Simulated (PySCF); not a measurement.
Structure and norm of the vector part βᵢ = ⅓ Σⱼ (βᵢⱼⱼ + βⱼᵢⱼ + βⱼⱼᵢ) of the static first hyperpolarisability

Computed with quadratic response CAM-B3LYP/aug-cc-pVDZ first hyperpolarisability, Taylor convention, gas phase in PySCF 2.14.0. Geometry: PBE0-D3(BJ)/def2-SVP.

Each molecule in one low-energy conformer.

The calculation is non-relativistic, which matters for the atoms heavier than Zn.

How does the norm of the vector part βᵢ = ⅓ Σⱼ (βᵢⱼⱼ + βⱼᵢⱼ + βⱼⱼᵢ) of the static first hyperpolarisability change along this series?
- Oc1ccc(O)cc1 (H on C replaced by OH)
- CCOc1ccc(O)cc1 (H on C replaced by OC2H5)
- Cc1ccc(O)cc1 (H on C replaced by CH3)
- Oc1ccc(F)cc1 (H on C replaced by F)
- CSc1ccc(O)cc1 (H on C replaced by SCH3)
- Oc1ccc(Br)cc1 (H on C replaced by Br)
- COc1ccc(O)cc1 (H on C replaced by OCH3)
- N#Cc1ccc(O)cc1 (H on C replaced by CN)
- CC(=O)c1ccc(O)cc1 (H on C replaced by COCH3)


```
         molecule  static β vector norm (au)  static β HRS (au)  S1 (eV)
     Oc1ccc(O)cc1                          0                  0     4.66
   CCOc1ccc(O)cc1                         72                 30     4.65
     Cc1ccc(O)cc1                        215                 87     4.96
     Oc1ccc(F)cc1                         22                 11     4.93
    CSc1ccc(O)cc1                         68                 40     4.53
    Oc1ccc(Br)cc1                        208                 84     4.89
    COc1ccc(O)cc1                        107                 43     4.69
   N#Cc1ccc(O)cc1                        409                187     5.03
CC(=O)c1ccc(O)cc1                        709                313     4.09
```
The norm of the vector part βᵢ = ⅓ Σⱼ (βᵢⱼⱼ + βⱼᵢⱼ + βⱼⱼᵢ) of the static first hyperpolarisability is lowest for Oc1ccc(O)cc1 and highest for CC(=O)c1ccc(O)cc1.

Cost: 9 timed runs behind this (inputs of 13 to 20 atoms) took 33 s to 1.7 min of wall time each (median 52 s), on one thread of various Arm Neoverse and Intel Xeon processors. The hosts were shared with other jobs, which can slow a run.
